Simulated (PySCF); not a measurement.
BFO, charge -1, doublet, at a GFN2-xTB geometry (a state made from the parent by changing its charge; the spin is typed, not shown lowest).

The PySCF input:
```python
from pyscf import gto, scf, dft, solvent

mol = gto.Mole()
mol.atom = '''
    F    -1.24856462    0.23413480    0.12949213
    B     0.20328311   -0.48862953   -0.31186701
    O     1.27758326    0.04199181    0.04923824
'''
mol.basis = '6-31g'
mol.charge = -1
mol.spin = 1
mol.verbose = 4
mol.build()

mf = dft.UKS(mol)
mf.xc = 'pbe0'
mf = mf.PCM()
mf.with_solvent.method = 'IEF-PCM'
mf.with_solvent.eps = 35.688
mf.kernel()
```

Predict the Mulliken (on the basis functions themselves) charges in atom order from PBE0/6-31G, IEF-PCM(acetonitrile) (PySCF).

F1 -0.53, B2 0.17, O3 -0.63

Estimate the total energy that PBE0/6-31G, IEF-PCM(acetonitrile) returns for this input.

-199.796788 Ha

What number of basis functions does PBE0/6-31G, IEF-PCM(acetonitrile) give?

27

What is the computed <S^2> (PBE0/6-31G, IEF-PCM(acetonitrile))?

0.755

Predict the nuclear repulsion energy from PBE0/6-31G, IEF-PCM(acetonitrile).

46.1136 Eh

These values belong to the state on which the SCF converged, which isn't shown to be the lowest.
